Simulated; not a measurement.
Reactions of C3H8O2, SMILES `COCCO`.

Computed with an electronic-structure code on PBE0-D4/def2-TZVP structures; ΔE is electronic, products minus reactants. CCSD(T)/CBS is the MP2 limit (def2-TZVPP, def2-QZVPP) plus CCSD(T) − MP2 in def2-TZVPP, frozen cores. This one scheme is used for every species. Functionals use def2-TZVPP. B3LYP here is the variant with VWN-RPA as its local correlation; programs differ in this. def2 core potentials past Kr. For Ge, Te outer-core shells are correlated without core-valence functions, which leaves a few kJ/mol of doubt a bond. Scalar relativity is left out up to krypton. Each species was taken in one conformer, which may not be the lowest.

```
                                                      reaction  CCSD(T)/CBS(def2) (eV)
                        `COCCO` + `B[TeH]` → `B[Te]C` + `OCCO`                   -0.54
                    `COCCO` + `OBO` → `OBOCO` + dimethyl ether                    0.45
                                `COCCO` + H₂O → `OCCO` + CH₃OH                    0.23
     `COCCO` + `[BH2][AlH2]` → `OC[BH][AlH2]` + dimethyl ether                       ?
                                `COCCO` + H–F → `COCF` + CH₃OH                    0.40
`COCCO` + `C[O][GeH]([OH])[F]` → `C[O][GeH]([F])[O]C` + `OCCO`                       ?
                                `COCCO` + HCl → `COCCCl` + H₂O                   -0.18
                              `COCCO` + `BO` → `BOCCO` + CH₃OH                    0.22
```

(1) Fill in the missing values. (An estimate is asked.)

Largest T1 diagnostic: 0.015, for `B[TeH]`.

Answers

(1) Computed: `COCCO` + `[BH2][AlH2]` → `OC[BH][AlH2]` + dimethyl ether: -0.12 eV; `COCCO` + `C[O][GeH]([OH])[F]` → `C[O][GeH]([F])[O]C` + `OCCO`: +0.21 eV.

Wall-clock times of runs on species here (2 to 13 atoms): PBE0-D4/def2-TZVPP single point (19 runs), 0.15 to 4.9 s each on 2 to 4 threads, plus one NVIDIA H100 GPU for one of the runs; PBE0-D4/def2-TZVP vibrational analysis (11 runs), 0.8 s to 2.5 min each on 2 to 4 threads. They ran on various AMD EPYC, Arm Neoverse and Intel Xeon processors (where recorded). Some hosts and some GPUs were shared, so the times are rough. The program was a development build.
